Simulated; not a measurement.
Pr4+, 55 electrons, occupied as [Kr] 4d10 4f2 5s2 5p5 (not the ground configuration). All-electron calculation, scalar-relativistic Kohn-Sham, PBE, spin-polarised, spherical densities, finite nucleus; open shells are filled with parallel spins first (spin-orbit coupling, left out, can overturn this in heavy ions); Fermi nuclear charge, rms radius 4.8919 fm. Program: a radial shooting solver on a logarithmic mesh with Libxc functionals.

Radial electron density D(r) = 4 pi r^2 rho(r):

| r (bohr) | D(r) (e/bohr) | spin D(r) |
|---|---|---|
| 0.003883 | 24.40 | 0.00000457 |
| 0.005138 | 34.86 | 0.0000841 |
| 0.006798 | 47.51 | 0.000319 |
| 0.008923 | 60.50 | 0.000912 |
| 0.01181 | 71.84 | 0.00237 |
| 0.0155 | 77.53 | 0.00548 |
| 0.0205 | 76.01 | 0.0118 |
| 0.02713 | 70.19 | 0.0226 |
| 0.03561 | 69.14 | 0.0366 |
| 0.04712 | 80.49 | 0.0475 |
| 0.06185 | 97.46 | 0.0414 |
| 0.08183 | 101.0 | 0.0127 |
| 0.1083 | 84.63 | -0.00380 |
| 0.1421 | 75.42 | 0.0556 |
| 0.188 | 86.48 | 0.197 |
| 0.2468 | 81.67 | 0.369 |
| 0.3266 | 47.93 | 0.764 |
| 0.4321 | 32.67 | 1.56 |
| 0.5672 | 38.57 | 2.13 |
| 0.7504 | 29.52 | 1.99 |
| 0.985 | 14.78 | 1.81 |
| 1.303 | 8.969 | 1.73 |
| 1.724 | 5.597 | 1.13 |
| 2.263 | 1.974 | 0.388 |
| 2.995 | 0.2984 | 0.0561 |
| 3.931 | 0.01785 | 0.00331 |
| 5.201 | 0.0002691 | 0.0000538 |

D(r) has 4 maxima, at r = 0.0168, 0.0743, 0.209, 0.581 bohr, and minima at 0.0324, 0.138, 0.422 bohr, inside which lie 1.96, 11.15, 29.01 electrons.

The calculation behind this needed 0.31 s (wall time) on one thread (processor not recorded).
